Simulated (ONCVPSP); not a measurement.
## Logarithmic derivatives: H (Z = 1), ONCV

| Property | Result |
| --- | --- |
| Element | H (Z = 1) |
| Generator | ONCVPSP 4.0.1 |
| Type | optimised norm-conserving Vanderbilt (ONCV) |
| Functional | revPBE |
| Relativity | scalar-relativistic |
| Frozen core | none |
| Valence charge | 1 |
| Reference configuration | 1s0.5 (charge +0.5) |
| Partial waves | 1s: rc 1.15 bohr, ncon 4, nbas 9, qcut 5.2 1/bohr, 2 projectors, debl 1.9 Ha; p scattering state at 0.04 Ha: rc 1.25 bohr, ncon 4, nbas 8, qcut 5.7 1/bohr, 1 projector |
| Local potential | polynomial inside 0.70 bohr (lpopt 5, dvloc0 2 Ha) |
| Core correction | none |

The phase is arctan(r·R′/R) of the radial function R(r), unwrapped; energies in Ha, scanned from -2 to 5 Ha. A pole is an energy at which the radial function vanishes at the test radius. The pseudo phase is shifted by a multiple of π to meet the all-electron one at the reference energy, and phase errors are pseudo minus all-electron; the curves can meet again beyond the range given. Levels narrower than the energy grid can be missing from the lists of poles.

```json
{"channel": "s", "radius (bohr)": "1.16", "reference energy (Ha)": "-0.47", "poles, all-electron": "1.36", "poles, pseudo": "1.36", "unbroken range about the reference energy with phases within 0.05 rad": "the whole range", "phase error 1 Ha above the reference energy (rad)": "-0.000"}
{"channel": "p", "radius (bohr)": "1.27", "reference energy (Ha)": "0.04", "poles, all-electron": "4.80", "poles, pseudo": "4.84", "unbroken range about the reference energy with phases within 0.05 rad": "the whole range", "phase error 1 Ha above the reference energy (rad)": "+0.000"}
```

Phases in the s channel:

| E (Ha) | all-electron | pseudo |
| --- | --- | --- |
| -1.98 | 0.525 | 0.525 |
| -1.62 | 0.258 | 0.258 |
| -1.26 | -0.105 | -0.105 |
| -0.90 | -0.506 | -0.506 |
| -0.54 | -0.844 | -0.844 |
| -0.18 | -1.086 | -1.086 |
| 0.18 | -1.255 | -1.255 |
| 0.54 | -1.377 | -1.377 |
| 0.90 | -1.472 | -1.472 |
| 1.26 | -1.551 | -1.551 |
| 1.62 | -1.620 | -1.620 |
| 1.98 | -1.686 | -1.686 |
| 2.34 | -1.754 | -1.754 |
| 2.70 | -1.828 | -1.828 |
| 3.06 | -1.915 | -1.915 |
| 3.42 | -2.026 | -2.026 |
| 3.78 | -2.179 | -2.178 |
| 4.14 | -2.403 | -2.401 |
| 4.50 | -2.734 | -2.729 |
| 4.86 | -3.166 | -3.158 |

Timing: the ONCVPSP run behind this took 1.2 s of wall time on one thread (processor not recorded).
